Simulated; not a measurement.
Program: an electronic-structure code. Geometries: PBE0-D4/def2-TZVP. ΔE: electronic, gas phase. CCSD(T)/CBS adds triple-zeta CCSD(T) − MP2 to the extrapolated MP2 energy (def2 sets, frozen cores). This one scheme is used for every species. Functionals use def2-TZVPP. B3LYP here is the variant with VWN-RPA as its local correlation; programs differ in this. One conformer a species, not always the lowest. Close contacts that the SMILES don't draw, and that count in the energies: Cl···Al 2.53 Å in `[AlH2][SiH2][SiH2]Cl`.

Reaction (formal exchange of groups at the Si–Si bond): `[AlH2][SiH2][SiH2]Cl` + `C=CF` → `C=C(F)[SiH2][AlH2]` + `[SiH3]Cl`

Is it downhill or uphill in electronic energy at CCSD(T)/CBS, and by how much? (Estimate.)

The calculation gave: Uphill: ΔE = +0.41 eV.

What do these levels give: PBE-D4, PBE0-D4, B3LYP-D4, ωB97X-V, B2PLYP, r2SCAN, PBE0, SCS-MP2/def2-TZVPP, CCSD/def2-TZVPP, HF/def2-QZVPP, MP2/def2-QZVPP, HF/CBS(def2)? (An estimate is asked.)

The calculation gave: PBE-D4 0.58, PBE0-D4 0.56, B3LYP-D4 0.39, ωB97X-V 0.40, B2PLYP 0.34, r2SCAN 0.49, PBE0 0.53, SCS-MP2/def2-TZVPP 0.31, CCSD/def2-TZVPP 0.37, HF/def2-QZVPP 0.12, MP2/def2-QZVPP 0.38, HF/CBS(def2) 0.12 eV.

Largest T1 diagnostic among the species: 0.013.

The D4 term adds +0.07 eV with B3LYP and +0.03 eV with PBE0; it sums over pairs of atoms, weighted by their polarisabilities, and B3LYP, whose exchange is more repulsive, gets the larger term. In def2-TZVPP, CCSD(T) changes the Hartree–Fock value by +0.27 eV (the triples alone add +0.04 eV) and MP2 changes it by +0.25 eV.

Wall times of runs on species here (5 to 11 atoms): PBE-D4/def2-TZVPP single point (4 runs), 1.1 to 4.1 s each; wB97X-V/def2-TZVPP single point (4 runs), 3.3 to 14 s each; MP2/def2-QZVPP single point (3 runs), 5.5 to 30 s each; CCSD(T)/def2-TZVPP single point (4 runs), 2.6 s to 6.7 min each. They ran on 2 to 4 threads of Arm Neoverse V1 or Arm Neoverse V2 (where recorded). Some hosts were shared, and the program was a development build.
